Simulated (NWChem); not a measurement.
Species: BH2OClF2; SMILES of its parts FB(F)Cl.O

```xyz
7

B      0.2675     0.2292     0.0037
F      0.7250     0.7537     1.1623
F      0.7649     0.7585    -1.1357
Cl    -0.0625    -1.5450    -0.0030
O     -1.3725     0.9867    -0.0278
H     -1.3480     1.6137    -0.7741
H     -1.4285     1.5206     0.7860
```
Atoms are numbered in this order, from 1.

Computed with NWChem. Pople sets run with spherical d functions. Structure relaxed at the B3LYP/6-31G* (spherical d) level. GIAO values for the isolated, static molecule; σ is the absolute isotropic shielding, δ = σ(reference) − σ with the isolated reference molecule computed at the same levels (11B: boron trifluoride, 19F: trichlorofluoromethane, 1H: tetramethylsilane, 17O: water).

Problem. What does the run give for B3LYP/6-31G*? Quantities: δ B1 (ppm); δ F2 (ppm); δ F3 (ppm); σ Cl4 (ppm); δ O5 (ppm); δ H6 (ppm); δ H7 (ppm).

Solution. 
- δ B1 (ppm): 2.0
- δ F2 (ppm): -124.0
- δ F3 (ppm): -124.9
- σ Cl4 (ppm): 919.2
- δ O5 (ppm): 69.0
- δ H6 (ppm): 2.95
- δ H7 (ppm): 2.92
